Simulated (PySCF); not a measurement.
# A series of related molecules

Computed, not measured: PySCF 2.14.0, GIAO CAM-B3LYP/pcSseg-1 magnetisability, rotational g tensor and spin-rotation constants, non-relativistic, gas phase. Geometry: GFN2-xTB.

Each molecule in one low-energy conformer. The parent is [BH3-][P@@H+](C)C1=CCCC1.

**Question.** How does the isotropic susceptibility change along this series?
- [BH3-][P@@H+](C)C1=CCCC1 (base)
- [BH3-][P@@H+](C)CP (cyclopentenyl replaced by CH2PH2)
- [BH3-][PH+](C)C (cyclopentenyl replaced by CH3)

**Answer.** 
```tsv
molecule	χ, cgs (10⁻⁶ cm³/mol)	magnetisability anisotropy (10⁻³⁰ J/T²)
[BH3-][P@@H+](C)C1=CCCC1	-96.4	198
[BH3-][P@@H+](C)CP	-83.9	91
[BH3-][PH+](C)C	-64.8	32
```
The isotropic susceptibility is lowest for [BH3-][P@@H+](C)C1=CCCC1 and highest for [BH3-][PH+](C)C.

Cost: 3 timed runs behind this (inputs of 14 to 22 atoms) took 18 to 78 s of wall time each, on one thread of various AMD EPYC and Arm Neoverse processors. The hosts were shared, so the times are rough.
